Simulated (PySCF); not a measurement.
**One change at a time: excitation energies**

Computed with PySCF 2.14.0, density-fitted response routines, TDDFT CAM-B3LYP/def2-SVPD, vertical, gas phase, core orbitals frozen in the response, def2 core potentials past Kr. Geometries: PBE0-D3(BJ)/def2-SVP; one conformer of each isolated species. Triplets are in the Tamm–Dancoff approximation. Atoms past krypton carry core potentials; spin–orbit coupling is left out.

Parent: W(NEt)Cl4, `CC[N]=[W]([Cl])([Cl])([Cl])[Cl]`, with lowest singlet excitation energy 3.03 eV, LUMO energy -3.39 eV, mean static polarisability 139.0 au, lowest triplet energy 2.61 eV, HOMO–LUMO gap 6.34 eV, HOMO energy -9.73 eV. Its spectrum: 3.03 eV (f 0.003); 3.08 eV (f 0.003); 3.24 eV (f 0.000); 3.58 eV (f 0.000); 3.80 eV (f 0.059).

Question: How do these changes move the values? ligand (all four): Cl to F (`CC[N]=[W]([F])([F])([F])[F]`); ligand (all four): Cl to Br (`CC[N]=[W]([Br])([Br])([Br])[Br]`); ligand (all four): Cl to Me (`CC[N]=[W]([CH3])([CH3])([CH3])[CH3]`).

Answer: 

```json
{"change": "ligand (all four): Cl to F", "SMILES": "CC[N]=[W]([F])([F])([F])[F]", "Δ S1 (eV)": "+1.32", "Δ LUMO (eV)": "+1.30", "Δ α (au)": "-63.7", "Δ T1 (eV)": "+1.53", "Δ gap (eV)": "+2.14", "Δ HOMO (eV)": "-0.84"}
{"change": "ligand (all four): Cl to Br", "SMILES": "CC[N]=[W]([Br])([Br])([Br])[Br]", "Δ S1 (eV)": "-0.64", "Δ LUMO (eV)": "-0.14", "Δ α (au)": "+36.6", "Δ T1 (eV)": "-0.78", "Δ gap (eV)": "-1.04", "Δ HOMO (eV)": "+0.90"}
{"change": "ligand (all four): Cl to Me", "SMILES": "CC[N]=[W]([CH3])([CH3])([CH3])[CH3]", "Δ S1 (eV)": "+0.01", "Δ LUMO (eV)": "+2.32", "Δ α (au)": "-2.6", "Δ T1 (eV)": "+0.15", "Δ gap (eV)": "+0.55", "Δ HOMO (eV)": "+1.77"}
```

S1 falls most with ligand (all four): Cl to Br (-0.64 eV), and it rises most with ligand (all four): Cl to F (+1.32 eV). S1 is simply the lowest singlet of each species and needn't be the same kind of state throughout.

Lowest levels of each derivative:
- `CC[N]=[W]([F])([F])([F])[F]`: 4.36 eV (f 0.001); 4.42 eV (f 0.001); 5.48 eV (f 0.000)
- `CC[N]=[W]([Br])([Br])([Br])[Br]`: 2.40 eV (f 0.000); 2.55 eV (f 0.005); 2.61 eV (f 0.007)
- `CC[N]=[W]([CH3])([CH3])([CH3])[CH3]`: 3.04 eV (f 0.007); 3.36 eV (f 0.008); 4.20 eV (f 0.012)

Timing: 4 timed runs behind this (TDDFT CAM-B3LYP/def2-SVPD; inputs of 13 to 25 atoms) took 50 s to 20 min of wall time each, on one thread of various AMD EPYC and Arm Neoverse processors. The hosts were shared, so the times are rough.
